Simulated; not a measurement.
Calculated with an electronic-structure code (gas phase, PBE0-D4/def2-TZVP geometries, no zero-point term in ΔE). CCSD(T)/CBS is the MP2 limit (def2-TZVPP, def2-QZVPP) plus CCSD(T) − MP2 in def2-TZVPP, frozen cores. Scalar relativity is left out up to krypton. Each species was taken in one conformer, which may not be the lowest.

Reaction (redistribution): `CO[Si](O)(Cl)Cl` + `O[SiH2][CH2][ZnH]` → `O[SiH2]C[Si](O)(Cl)Cl` + `C[O][ZnH]`

```
        level  ΔE (kcal/mol)
HF/def2-TZVPP           14.8
 HF/CBS(def2)           14.4
```

(1) What does CCSD(T)/CBS give? (Estimate.)

Largest T1 diagnostic among the species: 0.017.

## Answers

(1) Computed: +12.2 kcal/mol. The listed levels differ from it by 2.6, 2.2 kcal/mol.

From PBE to PBE0 (25 % exact exchange), in def2-TZVPP and without D4, ΔE moves by +1.7 kcal/mol. In def2-TZVPP, CCSD(T) changes the Hartree–Fock value by −2.3 kcal/mol (the triples alone add −0.3 kcal/mol) and MP2 by −2.3 kcal/mol.

Wall time of a run on species here: PBE0-D4/def2-TZVP vibrational analysis, 59 s. It ran on 2 threads of AMD EPYC 7R13. Shared host; development build.
